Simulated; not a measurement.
The nobelium ion No95+, 7 electrons, occupied as [He] 2s2 2p3. Calculated with a radial shooting solver on a logarithmic mesh with Libxc functionals: non-relativistic Kohn-Sham, LDA (Slater exchange, Perdew-Wang correlation), spin-unpolarised, spherical densities, point nucleus; relativity is left out, which matters for an element this heavy.

Normalised radial functions P(r) = r R(r), r in bohr:

```
   r/bohr * 1s, o 2p (the largest magnitude, 7.4, reaches the edge; | marks zero, & curves that meet)
0.0009653 o            *
  0.00116 o               *
 0.001406 o                  *
 0.001703 o                     *
 0.002064 |o                       *
 0.002501 |o                            *
  0.00303 |o                                *
 0.003672 | o                                   *
 0.004449 | o                                        *
 0.005348 |  o                                           *
 0.006479 |    o                                             *
 0.007851 |     o                                               *
 0.009513 |       o                                              *
  0.01153 |          o                                          *
  0.01397 |              o                                   *
  0.01692 |                 o                           *
   0.0205 |                      o               *
  0.02465 |                          o   *
  0.02986 |                     *       o
  0.03618 |             *                 o
  0.04384 |       *                       o
  0.05312 |   *                         o
  0.06437 |*                       o
  0.07799 *                  o
   0.0945 *           o
   0.1136 *      o
   0.1376 *  o
   0.1668 *o
   0.2021 &
```

1s: eigenvalue -136065 eV, 0 radial nodes, <r> = 0.0148 bohr, 90 % of the charge inside 0.0263 bohr. 2p: eigenvalue -32113 eV, 0 radial nodes, <r> = 0.0506 bohr, 90 % of the charge inside 0.0811 bohr.

The calculation behind this needed 0.02 s on one thread (processor not recorded).
